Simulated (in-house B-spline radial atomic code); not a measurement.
# RPA and G0W0 on PBEsol: Lv II (Lv+)

Configuration [Rn] 5f14 6d10 7s2 7p3, highest spin, mean-field start PBEsol. Computed with an all-electron radial atomic-structure program (B-spline basis): all electrons, scalar-relativistic (spin-free one-electron X2C), finite nucleus, each spin shell either full or empty, empty states to l = 9 with an (l + 1/2)⁻⁴ tail; G0W0 by contour deformation at full frequency.

The configuration is carried over from the isoelectronic series.

Without the two-electron picture change, the correlation of inner shells comes somewhat too large for so heavy an element.

Spin-orbit coupling, left out, splits p levels strongly here.

Command:
```bash
python run_gw.py task.json out
```
Settings (radii: box in bohr, nucleus in fm):
```
Z                        116
electrons                115
configuration            [Rn] 5f14 6d10 7s2 7p3
hamiltonian              x2c
method                   pbesol
lmax                     9
rms_radius               6.12259
spin_polarised           True
box_radius               23.78
intervals                69
```

Cost of the run: 26 s on 1 thread of Arm Neoverse N1 (shared host).

Energies (hartree):

```
                                     term         value
                         mean-field total  -51783.37531
Hartree-Fock functional on these orbitals  -51776.86472
                      direct second order       -12.899
                    second-order exchange        3.0764
                         SOSEX correction        2.9196
```

(1) What is the RPA correlation energy, and what remains with SOSEX?

Quasi-particle levels (eV):

| level | occupied | mean field | Σx - vxc | Σc | QP weight | G0W0 |
| --- | --- | --- | --- | --- | --- | --- |
| 7p up | yes | -12.993 | -3.66 | ? | ? | ? |
| 7p down | no | -10.956 | 5.20 | -2.40 | 0.909 | -8.165 |

G0W0 = mean field + (Σx - vxc) + Σc, with Σc (partial-wave tail included) taken at the quasi-particle energy. Only the outer levels were computed. Levels of low weight are left out.

(2) Where does G0W0 put 7p up?

Answers

(1) RPA gives -11.362 hartree (-2.69 eV per electron); RPA + SOSEX gives -8.4427, and the second-order doubles -9.8226 hartree (no singles). RPA lacks exchange-type terms and so overcorrelates at short range.

(2) At -17.075 eV, with Σc = -0.42 eV and a quasi-particle weight of 0.903.
